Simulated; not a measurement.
Results of a calculation; reference values are marked as such.
Es2.5+, 96.5 electrons, occupied as [Rn] 5f9.5 7p1 (fractional occupations, a model configuration). Code: a radial shooting solver on a logarithmic mesh with Libxc functionals. Model: Dirac Kohn-Sham, BLYP, spin-unpolarised, spherical densities, point nucleus; open shells are shared between the two j in proportion to 2j + 1.

Unscreened Slater integrals over Kohn-Sham orbitals (eV). Large and small components are both included.

integral           value
F0(7p3/2,7p3/2)   6.2556
F2(7p3/2,7p3/2)   3.4722
F0(7p3/2,7p1/2)   6.6145
G2(7p3/2,7p1/2)   3.4064
F0(7p3/2,5f7/2)   8.0638
F2(7p3/2,5f7/2)   1.4824
G2(7p3/2,5f7/2)  0.40349
G4(7p3/2,5f7/2)  0.36424
F0(7p3/2,5f5/2)   8.0803
F2(7p3/2,5f5/2)   1.4436
G2(7p3/2,5f5/2)  0.39075
G4(7p3/2,5f5/2)  0.35245
F0(7p1/2,7p1/2)   7.0902
F0(7p1/2,5f7/2)   9.0220
G4(7p1/2,5f7/2)  0.45279
F0(7p1/2,5f5/2)   9.0425
G2(7p1/2,5f5/2)  0.48157
F0(5f7/2,5f7/2)   22.668
F2(5f7/2,5f7/2)   11.252
F4(5f7/2,5f7/2)   7.3481
F6(5f7/2,5f7/2)   5.3962
F0(5f7/2,5f5/2)   22.971
F2(5f7/2,5f5/2)   11.408
F4(5f7/2,5f5/2)   7.4547
G2(5f7/2,5f5/2)   11.390
G4(5f7/2,5f5/2)   7.4449
G6(5f7/2,5f5/2)   5.4696
F0(5f5/2,5f5/2)   23.286
F2(5f5/2,5f5/2)   11.581
F4(5f5/2,5f5/2)   7.5741

The run behind this took 0.22 s on one thread of Arm Neoverse V2. The host was shared with other jobs.
